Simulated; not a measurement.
Here is a job for the program on the propargyl radical (a doublet), with one C–H bond of its CH2 group stretched to 1.25 times its length and the other atoms left in place.
Input:
```yaml
crystal:
  periodic: [false, false, false]
  atoms:
    - {symbol: C, position_ang: [1.30815180, -0.19129891, 0.14654059]}
    - {symbol: C, position_ang: [0.10901014, -0.01594121, 0.01221143]}
    - {symbol: C, position_ang: [-1.22056561, 0.17849066, -0.13672909]}
    - {symbol: H, position_ang: [2.33913641, -0.34206600, 0.26203260]}
    - {symbol: H, position_ang: [-1.68545624, 1.23832776, -0.81933690]}
    - {symbol: H, position_ang: [-1.92623626, -0.51179755, 0.28864513]}
basis:
  gaussian:
    orbitals: def2-SVP
hamiltonian:
  xc: pbe
magnetization: {spin_polarized: true, initial_magnetization: 1}
```

### Question
What does this run give for the <S^2>, total energy, number of basis functions?

### Answer

The <S^2> is 0.763 and the total energy comes out as -115.732566 Ha. The number of basis functions is 57.
